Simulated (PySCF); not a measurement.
**Two-component Hartree-Fock for Ds⁸³⁺ (darmstadtium, charge +83)**

Start: [Ar] 3d9; 3d3/2 filled at m_j = -1/2, +1/2, +3/2; 3d5/2 filled at m_j = -5/2, -3/2, -1/2, +1/2, +3/2, +5/2. Calculated with PySCF 2.14 in an uncontracted even-tempered set (14 s from 36 bohr⁻², ratio 2.8; 13 p from 46 bohr⁻², ratio 2.8; 8 d from 46 bohr⁻², ratio 2.8; 3 f from 160 bohr⁻², ratio 3): generalised Hartree-Fock with the X2C-1e Hamiltonian and a Gaussian nucleus; one run each with spin-orbit coupling (SO) screened by Boettger's factors, then bare. This is a chosen level, not necessarily the ground level.

```
spinor shell  electrons  ε, screened SO (eV)  ε, bare SO (eV)  weight of nominal j (bare SO)  rms radius, bare SO (bohr)
       1s1/2          2            -189477.7        -189465.9                          1.000                      0.0112
       2s1/2          2             -43504.9         -43501.7                          1.000                      0.0458
       2p1/2          2             -42478.3         -42702.2                          1.000                      0.0373
       3s1/2          2             -16001.0         -16000.2                          1.000                       0.116
       3p1/2          2             -15535.7         -15590.4                          1.000                       0.109
       3p3/2          4             -13031.1         -13021.3                          1.000                       0.132
       3d3/2          3             -12404.7         -12434.5                          1.000                       0.111
       3d5/2          6             -11954.5         -11937.8                          1.000                       0.117
```

(1) Where does 2p3/2 lie, and what is the 2p spin-orbit splitting (bare SO)?

| quantity | screened SO | bare SO |
| --- | --- | --- |
| E (hartree) | -37397.33810 | -37411.16780 |
| M_J | 3/2 | 3/2 |
| ⟨J²⟩ | 3.750 | 3.750 |
| ⟨L²⟩ | 6.420 | 6.441 |
| ⟨S²⟩ | 1.169 | 1.190 |

Each row is a mean over spinors that exchange with the open shell spreads, by up to 45.893 eV (3p1/2).

Breit and QED terms are absent; they matter most for the inner s and p1/2 levels.

Densities and radii are taken from the X2C orbitals without a picture-change correction, which distorts them close to the nucleus.

Answers

(1) At -32636.6 eV, 10065.6 eV above 2p1/2.

Time and hardware: of two timed runs behind this, the shorter took 8.1 s of wall time and the longer 9.8 s, on one thread of AMD EPYC 7R43. The hosts were shared, so the times are rough. Work shared with other runs, such as the integrals, isn't counted.
